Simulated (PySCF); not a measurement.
Po: excitation energy

Po [Xe] 4f14 5d10 6s2 6p4 (3P) → Po [Xe] 4f14 5d10 6s2 6p3 7s1 (5S), as a difference of total energies. Calculation: PySCF 2.14, in aug-cc-pwCVTZ-PP with ECP60MDF (8s7p6d4f1g, 96 functions); scalar relativity through the core potential. Correlated levels: valence: 5s2 5p6 5d10 frozen; valence and next inner shell: nothing frozen outside the core potential. The calculations carry no spin-orbit coupling.

```
                                method  excitation energy (eV)
                                   UHF                   4.092
                                   LDA                   4.798
                                   PBE                   4.640
                                  PBE0                   4.701
                                r2SCAN                   4.818
                                  TPSS                   4.814
                                  PW91                   4.680
                             BHandHLYP                   4.949
                         MP2 (valence)                   4.430
                     SCS-MP2 (valence)                   4.626
    MP2 (valence and next inner shell)                   4.450
SCS-MP2 (valence and next inner shell)                   4.607
```

Task: How much does correlation contribute at MP2 (valence and next inner shell)?

Result: 4.450 − (4.092) = 0.358 eV, measured against UHF.

Spin-orbit coupling is strong in these open shells (close to jj coupling). The scalar numbers leave it out and a first-order estimate fails, so it can dominate the gap to the real levels.

The promoted electron is Rydberg-like, and one or two diffuse shells describe it only roughly, which tends to raise the upper state.
